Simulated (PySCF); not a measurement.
An unknown gives this computed stick spectrum. Theory: PySCF 2.14.0, density-fitted response routines, TDDFT B3LYP/def2-SVPD, vertical, gas phase, core orbitals frozen in the response. Geometries: GFN2-xTB, one conformer each.

```
state  E (eV)       f
   S1    4.72  0.0093
   S2    5.21   0.077
   S3    5.50   0.016
   S4    5.56  0.0052
   S5    5.79   0.205
   S6    5.85   0.123
   S7    5.96   0.078
   S8    6.03  0.0038
```

Triplets computed (Tamm–Dancoff): 4.10, 4.19, 4.60 eV.

Problem. Which candidate is it?
A. `O=C(Cl)CCC(F)(F)F`
B. `C=C(F)[Si]1(F)[SiH2]O[SiH2]1`
C. `C([C@@](F)(SC)[SiH3])[SiH3]`

Solution. B. Its S1, at 4.72 eV, is the lowest among the candidates; the nearest of the others has S1 at 5.18 eV. S1 is HOMO→LUMO (94%). Löwdin shares by element: HOMO silicon 48%, carbon 17% or more (atoms not listed hold the other 35%); LUMO silicon 67%, oxygen 7% (atoms not listed hold the other 26%). At the same level the other candidates give, for their lowest levels:
- `CS[C@@](F)([SiH3])C[SiH3]`: 5.26 eV (f 0.009); 5.65 eV (f 0.008); 6.03 eV (f 0.028); 6.15 eV (f 0.001); 6.26 eV (f 0.002); T1 4.86 eV; HOMO -6.44, LUMO -0.09 eV
- `O=C(Cl)CCC(F)(F)F`: 5.18 eV (f 0.000); 6.22 eV (f 0.000); 6.77 eV (f 0.021); 7.86 eV (f 0.051); 7.94 eV (f 0.055); T1 4.68 eV; HOMO -8.71, LUMO -1.73 eV

Shape of the structure used: `[CH2:1]=[C:2]([F:3])[Si:4]1([F:5])[SiH2:6][O:7][SiH2:8]1`: C1–C2–Si4–F5 0°.

Time and hardware: 3 timed runs behind this (TDDFT B3LYP/def2-SVPD; inputs of 13 to 18 atoms) needed 63 to 75 s of wall time each, on one thread of Arm Neoverse V1 or Intel Xeon. The hosts were shared with other jobs.
